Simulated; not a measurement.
A set of 12 reactions (group exchange), with CCSD(T)/CBS values in kJ/mol:

| reaction | ΔE |
| --- | --- |
| `ClCCCCCl` + `CC` → `CCCCCCl` + `CCl` | 9.3 |
| `B[CH2][GeH2][Cl]` + SiH₄ → `B[CH2][GeH2][SiH3]` + HCl | 57.0 |
| `CBNC[SiH3]` + `BS[SiH3]` → `BS[SiH2]BC` + `NC[SiH3]` | 165.6 |
| `[OH][Al]([SiH3])[Cl]` + `C#CCC` → `C#C[SiH3]` + `C[CH2][Al]([OH])[Cl]` | -37.3 |
| `N=C[SiH2][SeH]` + `FC1O[SiH2]1` → `FC1([SeH])O[SiH2]1` + `N=C[SiH3]` | 108.7 |
| `FC([SiH3])[SeH]` + `C=CCO` → `C=C([SeH])CO` + `FC[SiH3]` | 5.2 |
| `[CH3][Mg][N](C)C` + `[SiH3][SiH2][SeH]` → `C[SiH2][SiH2][SeH]` + `C[N](C)[MgH]` | -6.9 |
| `O[SiH2]B(F)Cl` + `CCC(C)O` → `CB(F)[SiH2]O` + `CCC(O)Cl` | 98.6 |
| `C[C](=O)[SnH3]` + `C[Si](F)(F)F` → `C[Si](F)(F)[SnH3]` + `CC(=O)F` | 120.1 |
| `O[AsH][GeH3]` + `NS` → `N[AsH]O` + `[SH][GeH3]` | -118.7 |
| `CN1C=C1` + `C[SiH2][TeH]` → `CC[SiH2][TeH]` + `C1=CN1` | -11.3 |
| `O[Si@H](F)N[Si@H](O)Cl` + `C[SiH](O)Cl` → `O[Si@H](Cl)C[Si@H](O)Cl` + `N[SiH](O)F` | 61.3 |

Isolated molecules relaxed with PBE0-D4/def2-TZVP; ΔE leaves out vibrations. CCSD(T)/CBS adds triple-zeta CCSD(T) − MP2 to the extrapolated MP2 energy (def2 sets, frozen cores). This one scheme is used for every species. DFT in def2-TZVPP. Elements past krypton have def2 core potentials. For As, Ge, Mg, Se, Sn, Te outer-core shells are correlated without core-valence functions, which leaves a few kJ/mol of doubt a bond. Scalar relativity is left out up to krypton. Each species was taken in one conformer, which may not be the lowest.

(1) Give the mean, mean absolute and largest difference (level minus CCSD(T)/CBS, kJ/mol) for: r2SCAN-D4, PBE0-D4, ωB97X-V, ωB97M-V, r2SCAN, PBE0, MP2/def2-TZVPP, SCS-MP2/def2-TZVPP, HF/def2-QZVPP, MP2/def2-QZVPP, SCS-MP2/def2-QZVPP, HF/CBS(def2), MP2/CBS(def2), CCSD/CBS(def2). (Best estimate.)

The largest T1 diagnostic in the set is 0.015, for `C[C](=O)[SnH3]` (customary mark 0.02).

CCSD(T)/CBS is a level of theory with its own doubt, and the functionals carry their triple-zeta basis error, so these figures describe this set and don't rank the functionals.

Answers

(1) The calculation gave: 
```csv
level,mean,mean absolute,largest
r2SCAN-D4,-1.4,3.6,-14.2
PBE0-D4,-2.4,7.0,-25.0
ωB97X-V,-1.6,5.0,-19.4
ωB97M-V,-1.5,3.8,-13.1
r2SCAN,-1.0,3.6,-14.1
PBE0,-1.2,6.2,-24.7
MP2/def2-TZVPP,-0.3,4.3,-10.5
SCS-MP2/def2-TZVPP,0.5,4.9,12.9
HF/def2-QZVPP,5.1,8.7,43.4
MP2/def2-QZVPP,0.1,3.7,-9.0
SCS-MP2/def2-QZVPP,0.9,4.3,13.0
HF/CBS(def2),5.2,8.8,43.5
MP2/CBS(def2),0.1,3.5,-8.0
CCSD/CBS(def2),0.8,1.1,4.5
```

Wall times of runs on species here (2 to 17 atoms): PBE0-D4/def2-TZVPP single point (48 runs), 0.2 to 6.5 s each on 2 to 4 threads, plus one NVIDIA H100 GPU for 4 of the runs; B97M-V/def2-TZVPP single point (35 runs), 0.7 to 16 s each on 2 to 4 threads, plus one NVIDIA H100 GPU for 2 of the runs; MP2/def2-QZVPP single point (42 runs), 3.3 to 50 s each on 2 to 4 threads, plus one NVIDIA H100 GPU for 5 of the runs; PBE0-D4/def2-TZVP vibrational analysis (34 runs), 1.5 s to 11 min each on 2 to 4 threads, plus one NVIDIA H100 GPU for one of the runs. They ran on various AMD EPYC, Arm Neoverse and Intel Xeon processors (where recorded). Some hosts and some GPUs were shared, so the times are rough. The program was a development build.
